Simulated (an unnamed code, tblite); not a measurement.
Cost and result up the ladder for cis-Ti(OMe)2(fmdMe)2 (C₈H₂₀N₄O₂Ti) (35 atoms). Charge 0, multiplicity 1. Geometry: PBE-D4/def2-SVP.

Cartesian coordinates in Å:
```
Ti -0.109 -0.568 0.375
O -0.406 -1.821 -0.893
C -0.296 -2.089 -2.252
H -1.234 -2.550 -2.640
H 0.534 -2.806 -2.456
H -0.107 -1.159 -2.838
O -0.392 -1.584 1.833
C -0.784 -2.890 2.129
H -0.895 -3.494 1.197
H -1.756 -2.901 2.675
H -0.030 -3.388 2.782
N -0.447 1.040 -1.239
C 0.115 1.884 -2.249
C -1.565 1.330 -0.615
N -1.860 0.534 0.420
C -3.033 0.682 1.234
H 1.073 2.345 -1.907
H -0.567 2.719 -2.541
H 0.360 1.313 -3.173
H -2.223 2.194 -0.897
H -3.704 -0.204 1.161
H -3.628 1.578 0.940
H -2.766 0.793 2.308
N 1.973 -0.436 0.031
C 3.017 -0.982 -0.787
C 2.056 0.738 0.651
N 0.947 1.102 1.268
C 0.750 2.390 1.857
H 3.288 -2.013 -0.469
H 3.942 -0.362 -0.745
H 2.711 -1.047 -1.856
H 2.982 1.370 0.626
H -0.016 2.977 1.297
H 1.688 2.995 1.871
H 0.382 2.307 2.903
```

The unnamed code on 2 threads of AMD EPYC 7R13 on a shared host and a share (18 GiB) of an NVIDIA H100 80GB HBM3; xTB runs through tblite. Times are rough, summed over both states, and most runs start from the orbitals of an earlier one. PBE0-D4/def2-TZVP serves as the yardstick here, not as an exact answer. The other state is a triplet.

The xTB rows come from tblite. Single mean-field runs in def2-TZVP are fitted with def2-universal-jkfit.

xTB has no spin-polarisation term.

```
                            level  functions  wall time  vertical triplet (eV)  difference from PBE0-D4/def2-TZVP (eV)
                         GFN2-xTB         85          -                   3.13                                    0.14
                         GFN1-xTB        105          -                   2.22                                   -0.78
                 PBE-D4/def2-TZVP        599       10 s                   2.87                                   -0.13
                PBE0-D4/def2-TZVP        599       12 s                   3.00                                    0.00
r2SCAN-D4/def2-TZVP (with forces)        599       18 s                   2.91                                   -0.09
```
